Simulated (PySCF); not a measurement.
Spectroscopy problems

How the numbers were obtained: structure optimised with GFN2-xTB, NMR shieldings at PBE0/pcSseg-1/GIAO, in PySCF (no relativistic terms, one conformer, isolated molecule, one averaged value for each set of equivalent atoms).

References, each an isolated molecule treated in the same way: 1H (σ = 31.72 ppm) and 13C (σ = 186.93 ppm) against TMS. Splittings of carbon signals by F and P are missing where no couplings were computed. Where no couplings were computed, multiplicities follow the n + 1 count of equivalent neighbours, and m marks all less simple cases (inequivalent or close neighbours, rings, F or P nearby). Shifts are as computed. Against solution values, carbons near 30 ppm lie about +3 ppm off and those near 130 ppm about +5 ppm. Of 1211 compounds with measured shifts, 218 miss one by over three times the rms of a fit or turn the order of signals round; such compounds aren't used in these exercises.

**Question.** C$_{8}$H$_{8}$F$_{2}$O. 1H NMR (300 MHz, computed): δ 5.87 (m, 1H), 5.85 (m, 1H), 5.64 (m, 1H), 3.22 (m, 1H), 2.53 (m, 1H), 1.71 (s, 3H). 13C{1H} NMR (computed): δ 199.3 (C), 199.2 (C), 149.0 (C), 122.8 (CH), 120.1 (CH2), 102.0 (C), 55.2 (CH2), 22.0 (CH3). What is it?

**Answer.** SMILES C=C(C)[C@@]1(F)CC(=O)C=C1F. Rings plus π bonds: 4 (1 ring in the answer). 8 carbon signals for 8 carbons: no two carbons are equivalent. Carbon types of the structure: 4 × C, 1 × CH, 2 × CH2, 1 × CH3, which accounts for all hydrogens. δC 199.3: ketone carbonyl carbon; the double bond to the heteroatom, with no lone-pair donor beside it, deshields it most. δC 199.2: β carbon of a C=C–C=O unit; conjugation with the carbonyl draws π density from the β position. δC 149.0: fully substituted alkene carbon; an sp2 carbon of a C=C bond. δC 122.8: α carbon of a C=C–C=O unit; an sp2 carbon of a C=C bond.

This is the structure that produced the data.

**Question.** C$_{5}$H$_{3}$F$_{3}$O. 1H NMR (400 MHz, computed): δ 6.51 (m, 1H), 3.52 (s, 2H). 13C{1H} NMR (computed): δ 186.0 (C), 169.2 (C), 149.9 (CH), 130.8 (C), 51.7 (CH2). Identify the compound.

**Answer.** `C(C1=CC(=O)C1)(F)(F)F`. The formula gives 3 degrees of unsaturation (1 ring in the answer). 5 carbon signals for 5 carbons: no two carbons are equivalent. Carbon types of the structure: 3 × C, 1 × CH, 1 × CH2, which accounts for all hydrogens. δC 186.0: ketone carbonyl carbon; the double bond to the heteroatom, with no lone-pair donor beside it, deshields it most. δC 169.2: β carbon of a C=C–C=O unit; conjugation with the carbonyl draws π density from the β position. δC 149.9: α carbon of a C=C–C=O unit; the olefinic region. δC 130.8: CF3 carbon; 3 electronegative neighbours deshield it.

The data come from this structure; uniqueness wasn't tested.

Cost: of two timed runs behind this (PBE0/pcSseg-1 NMR shielding; inputs of 12 to 19 atoms), the shorter needed 48 s of wall time and the longer 77 s, on one thread of Intel Xeon Platinum 8375C (where recorded). Some hosts were shared, so the times are rough.
